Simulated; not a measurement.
Reactions of `F[SiH](Cl)[O][GeH3]`.

Gas-phase electronic energies from the program, PBE0-D4/def2-TZVP geometries. CCSD(T)/CBS is the MP2 limit (def2-TZVPP, def2-QZVPP) plus CCSD(T) − MP2 in def2-TZVPP, frozen cores. This one scheme is used for every species. For Ge outer-core shells are correlated without core-valence functions, which leaves a few kJ/mol of doubt a bond. Scalar relativity is left out up to krypton. Each species was taken in one conformer, which may not be the lowest.

Order these by ΔE at CCSD(T)/CBS, lowest first. (An estimate is asked.)
A. `F[SiH](Cl)[O][GeH3]` + H₂ → `F[SiH2][O][GeH3]` + HCl
B. `F[SiH](Cl)[O][GeH3]` → `[F][GeH]([Cl])[O][SiH3]`
C. `F[SiH](Cl)[O][GeH3]` + `NCS[SiH3]` → `NC[S][GeH3]` + `F[SiH](Cl)O[SiH3]`
D. `F[SiH](Cl)[O][GeH3]` + `CC=S` → `CC(=S)[SiH](F)Cl` + `[OH][GeH3]`
E. `F[SiH](Cl)[O][GeH3]` + HCl → `F[SiH](Cl)Cl` + `[OH][GeH3]`
F. `F[SiH](Cl)[O][GeH3]` + `CC(O)(F)F` → `O[SiH](F)[O][GeH3]` + `CC(F)(F)Cl`
G. `F[SiH](Cl)[O][GeH3]` + CH₃OH → `CO[SiH](F)[O][GeH3]` + HCl

C (-62.9 kJ/mol), G (-10.9 kJ/mol), F (+30.1 kJ/mol), E (+41.6 kJ/mol), A (+95.7 kJ/mol), B (+121.1 kJ/mol), D (+136.4 kJ/mol).

Largest T1 diagnostic: 0.016, for `CC=S`.

Wall-clock times of runs on species here: PBE0-D4/def2-TZVP vibrational analysis (17 runs), 0.15 s to 8 min each. They ran on 2 to 4 threads of various Arm Neoverse and Intel Xeon processors (where recorded), plus one NVIDIA H100 GPU for one of the runs. Some shared hosts and GPUs; development build.
